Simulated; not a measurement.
Consider the formal loss of a carbene: `C[N](C)[ZnH]` → `[CH2]` (triplet) + `C[NH][ZnH]`.

Calculated with an electronic-structure code (gas phase, PBE0-D4/def2-TZVP geometries, no zero-point term in ΔE). CCSD(T)/CBS adds triple-zeta CCSD(T) − MP2 to the extrapolated MP2 energy (def2 sets, frozen cores). This one scheme is used for every species. Functionals use def2-TZVPP. Triplets are unrestricted, without spin–orbit coupling. Scalar relativity is left out up to krypton.

```tsv
level	ΔE (kJ/mol)	difference from CCSD(T)/CBS
BLYP-D4	404.0	-1.5
B97M-V	408.9	3.4
PBE0-D4	405.2	-0.3
CAM-B3LYP-D4	405.0	-0.5
ωB97M-V	408.3	2.8
PBE	408.7	3.2
PBE0	399.0	-6.5
BHLYP	380.0	-25.5
CAM-B3LYP	398.8	-6.7
LC-ωPBE	392.4	-13.1
RPA@PBE/def2-TZVPP	392.7	-12.8
MP2/def2-SVP	409.3	3.8
CCSD/def2-SVP	392.5	-13.0
SCS-MP2/def2-TZVPP	409.6	4.1
HF/def2-QZVPP	257.0	-148.5
HF/CBS(def2)	257.0	-148.5
CCSD(T)/CBS	405.5	0
```

Largest T1 diagnostic among the species: 0.015.

From r2SCAN to r2SCAN0 (25 % exact exchange), in def2-TZVPP and without D4, ΔE moves by −5.9 kJ/mol. In def2-TZVPP, CCSD(T) changes the Hartree–Fock value by +139.7 kJ/mol (the triples alone add +12.3 kJ/mol) and MP2 by +151.8 kJ/mol. Leaving LDA and LC-ωPBE aside and taking each functional with its dispersion term where it has one, the values, not all of them listed here, spread over 37.5 kJ/mol, from r2SCAN0-D4 to ωB97X-V. LDA lies +77.0 kJ/mol from PBE without D4.

Wall times of runs on species here (3 to 11 atoms): CCSD(T)/def2-SVP single point, 0.46 s on 2 threads; PBE0-D4/def2-TZVP vibrational analysis (3 runs), 1.9 s to 2 min each on 2 to 4 threads. They ran on various AMD EPYC, Arm Neoverse and Intel Xeon processors. The hosts were shared, and the program was a development build.
